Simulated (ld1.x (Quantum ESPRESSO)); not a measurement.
**polonium: variants of one TM potential**

Base potential:

ld1.x (Quantum ESPRESSO) 7.5 input, shortened:

```
&input
   title='Po', zed=84., rel=2, dft='PZ', iswitch=3,
   config='[Xe] 4f14 5d10 6s2 6p2', rel_dist='average'
 /
 &inputp
   pseudotype=2, tm=.true., lloc=0,
   nlcc=.true., new_core_ps=.true., rcore=1.05
 /
2
6P  2  1   2.00   0.00  1.80  1.80  0.0
6S  1  0   2.00   0.00  1.70  1.70  0.0
 &test
   configts(1)='6s2 6p2'
 /
```

Open shells are filled in proportion to 2j + 1 (rel_dist='average').

Cutoffs, loose and tight: the cutoffs (Ry, on a coarse ladder) from which the occupation-weighted sum of valence levels, in a spherical-Bessel basis at the reference potential, stays within 10 and 1 mRy of its value at 400 Ry. They do not see the model core or the augmentation charge, which bear on the density cutoff. Test errors are all-electron minus pseudo excitation energies from the reference, over the configurations 6s2 6p4; 6s2 6p3; 6s2 6p1; 6s2 6p0; 6s2 6p3.5; 6s1 6p5; 6s1 6p4. A dash means not determined; rows that change the core or the reference have their own tests.

A true bound ghost makes a file unfit for plane-wave use even where its test errors are small: the radial tests pick states by their node count and pass the ghost by.

```csv
change,outcome,"cutoff, loose","cutoff, tight",bound ghosts,largest test error (meV)
base,generated,35 Ry,80 Ry,d,-173
core correction none,generated,35 Ry,80 Ry,d,+151
core correction Bessel-smoothed model core inside 0.94 bohr,generated,35 Ry,80 Ry,d,-173
core correction Bessel-smoothed model core inside 1.12 bohr,generated,35 Ry,80 Ry,d,-173
core correction Bessel-smoothed model core inside 1.46 bohr,generated,35 Ry,80 Ry,d,-173
core correction Bessel-smoothed model core inside 1.76 bohr,generated,35 Ry,80 Ry,d,-172
core correction Bessel-smoothed model core inside 2.02 bohr,generated,35 Ry,80 Ry,d,-170
```

Time and hardware: 7 timed runs behind this needed 2.1 to 2.9 s of wall time each (median 2.1 s), on one thread (processor not recorded).
